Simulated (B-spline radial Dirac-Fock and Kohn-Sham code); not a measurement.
**Magnetic form factor of the 5f shell of Cm²⁺**

System: curium as Cm²⁺, [Rn] 5f8.

The run's input, task.json:

```json
{"items": [{
  "Z": 96,
  "q": 2,
  "cfg": [[1, 0, 2], [2, 0, 2], [2, 1, 6], [3, 0, 2], [3, 1, 6], [3, 2, 10], [4, 0, 2], [4, 1, 6], [4, 2, 10], [4, 3, 14], [5, 0, 2], [5, 1, 6], [5, 2, 10], [5, 3, 8], [6, 0, 2], [6, 1, 6]],
  "A": 247,
  "rrms": 5.8153,
  "do": ["scatter"],
  "s": [0.0, 0.04, 0.05, 0.06, 0.08, 0.1, 0.13, 0.16, 0.21, 0.27, 0.34, 0.44, 0.57, 0.72, 0.93, 1.19, 1.52, 1.95, 2.5, 3.2, 4.1, 5.25, 6.73],
  "pz": [0, 0.1, 0.15, 0.21, 0.31, 0.45, 0.66, 0.95, 1.4, 2.0, 2.9, 4.3, 6.3, 9.1, 13.0, 19.0, 28.0, 41.0, 60.0, 87.0, 130.0],
  "hv_scatter": [1000, 2000, 5000, 8047.8, 10000, 20000, 50000, 100000]
}]}
```

Launch: `python xray_run.py task.json out`

These are calculated numbers from a B-spline atomic structure program; the model is relativistic Hartree-Fock (Dirac-Fock) wave functions, averaged over the configuration. ⟨j_K⟩ is the integral of the 5f radial density with the spherical Bessel function j_K(4πsr), s = sin θ/λ.

Hund's rules give S = 3, L = 3, J = 6 for 5f8, so g = 1.500, and the dipole approximation is F = ⟨j0⟩ + C₂⟨j2⟩ with C₂ = (2 − g)/g = 0.333.

```tsv
s (Å⁻¹)	⟨j0⟩	⟨j2⟩	⟨j4⟩	⟨j6⟩	F (dipole)
0	1.0000	0.0000	0.0000	0.0000	1.0000
0.04	0.9776	0.0089	0.0000	0.0000	0.9806
0.05	0.9653	0.0137	0.0001	0.0000	0.9699
0.06	0.9505	0.0195	0.0002	0.0000	0.9570
0.08	0.9142	0.0335	0.0006	0.0000	0.9254
0.1	0.8701	0.0499	0.0014	0.0000	0.8868
0.13	0.7929	0.0776	0.0037	0.0002	0.8188
0.16	0.7074	0.1062	0.0075	0.0005	0.7428
0.21	0.5595	0.1499	0.0172	0.0017	0.6095
0.27	0.3939	0.1877	0.0335	0.0049	0.4564
0.34	0.2361	0.2076	0.0551	0.0113	0.3053
0.44	0.0861	0.1981	0.0822	0.0240	0.1522
0.57	-0.0028	0.1497	0.1016	0.0419	0.0471
0.72	-0.0215	0.0856	0.1007	0.0573	0.0070
0.93	-0.0002	0.0239	0.0746	0.0641	0.0077
1.19	0.0209	-0.0028	0.0364	0.0534	0.0200
1.52	0.0203	0.0001	0.0072	0.0300	0.0203
```

Radial moments of the shell: ⟨r²⟩ = 1.929, ⟨r⁴⟩ = 8.216, ⟨r⁶⟩ = 70.65 in powers of bohr.
